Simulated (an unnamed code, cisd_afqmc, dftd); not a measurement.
Reaction: C2H4Cl2 (SMILES C(CCl)Cl) → C2H4Cl2 (1,1-dichloroethane, SMILES CC(Cl)Cl)
Each species at its own B3LYP-D3(BJ)/def2-TZVP minimum (unnamed code), one conformer.

Property: isomerisation energy (enthalpy at 298 K, B3LYP-D3(BJ) rigid-rotor harmonic-oscillator terms), in kcal/mol. UHF or UKS for unpaired electrons; spin-orbit terms are left out. Correlated methods leave the cores frozen. Rows without X2C or -DK are non-relativistic. The Monte Carlo rows (phaseless AFQMC, CISD trial, step 0.005/hartree) carry one-sigma bars that omit the constraint's bias. Outlying blocks are dropped, and bars are widened where a walk drifts. Over all cases where full CI ran beside it in this data, AFQMC minus full CI had a median of +0.1 mEh and passed +0.4 mEh in a tenth of the cases. CBS(X,Y): correlation extrapolated as X^-3, Hartree-Fock from the larger set. A bracket is a step between two methods taken in the basis named. Functionals run without relativity, which enters their misses. Double hybrids freeze cores in their MP2 part. 'core' is core correlation in cc-pwCVTZ (1s frozen past Ne), 'X2C' scalar relativity in cc-pVTZ-DK, both at CCSD(T).

From measured enthalpies of formation at 298 K: 0.6 kcal/mol (Active Thermochemical Tables 1.112 (ions: stationary electron), as tabulated in the package chemicals). The calculations leave out spin-orbit terms.

```
level                                                                                               program  isomerisation energy (kcal/mol)  error against that value
--------------------------------------------------------------------------------------  -------------------  -------------------------------  ------------------------
PBE-D4/def2-TZVPD                                                                           unnamed + dftd4                             -0.7                      -1.3
wB97M-V/def2-TZVPD                                                                                  unnamed                             -0.1                      -0.7
B2GP-PLYP-D4/def2-TZVPD                                                                     unnamed + dftd4                              0.1                      -0.5
MP2/cc-pV(Q+d)Z                                                                                     unnamed                             -0.6                      -1.2
CCSD/cc-pV(T+d)Z                                                                                    unnamed                              0.6                       0.0
CCSD(T)/cc-pV(Q+d)Z                                                                                 unnamed                              0.1                      -0.5
CCSD(T)/CBS(cc-pV(T+d)Z,cc-pV(Q+d)Z)                                                                unnamed                              0.1                      -0.5
CCSDT(Q)/cc-pV(D+d)Z                                                                                unnamed                             -0.2                      -0.8
AFQMC/CISD/cc-pV(T+d)Z                                                                           cisd_afqmc                        1.0 ± 0.4                       0.4
CCSD(T)/CBS(cc-pV(T+d)Z,cc-pV(Q+d)Z) + [AFQMC/CISD - CCSD(T)]/cc-pV(T+d)Z + core + X2C  unnamed + cisd_afqmc                        0.8 ± 0.4                       0.2
CCSD(T)/CBS(cc-pV(T+d)Z,cc-pV(Q+d)Z) + [CCSDT(Q) - CCSD(T)]/cc-pV(D+d)Z + core + X2C                unnamed                              0.0                      -0.6
```
